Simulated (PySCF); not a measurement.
The calculation used delta-SCF UKS SCAN, pcX-2 on the ionised atom, pcseg-1 elsewhere, spin-free X2C in PySCF. Geometries: PBE0-D3(BJ)/def2-SVP; isolated species, one conformer each. Values against the vacuum level.

**Question.** Order these sites by rising C 1s binding energy.
A. C6 in `[O:1]=[N+:2]([O-:3])[c:4]1[cH:5][cH:6][cH:7][s:8]1`
B. C3 in `[CH:1]#[C:2][C-:3]([F:4])[C:5]#[N:6]`
C. C7 in `[CH3:1][c:2]1[cH:3][cH:4][c:5]([OH:6])[c:7]([CH3:8])[cH:9]1`

**Answer.** B (287.49 eV), C (289.96 eV), A (291.25 eV).

The highest is bonded to 2 C (aromatic in the SMILES) and H, the lowest to F and 2 C in a species of charge -1; the range is 3.76 eV.

**Question.** Rank by computed N 1s binding energy, lowest first.
A. Nitrogen in `C#C[C-](F)C#N`
B. Nitrogen in `O=[N+]([O-])c1cccs1`
C. Nitrogen in `B[NH][GeH3]`

**Answer.** A (399.15 eV), C (404.75 eV), B (411.73 eV).

The highest is bonded to 2 O and C, the lowest to C (triple bond) in a species of charge -1; the range is 12.58 eV.

1 of these hole states is spin-contaminated (⟨S²⟩ 0.95, against 0.75; counted from 0.85) and less certain. The basis sets have no added diffuse functions, a weakness for anions.

Time and hardware: 4 timed runs behind this (inputs of 7 to 19 atoms) needed 13 s to 3 min of wall time each, on one thread of Arm Neoverse V2 or Intel Xeon at 2.7 GHz (where recorded). Some hosts were shared with other jobs, which can slow a run.
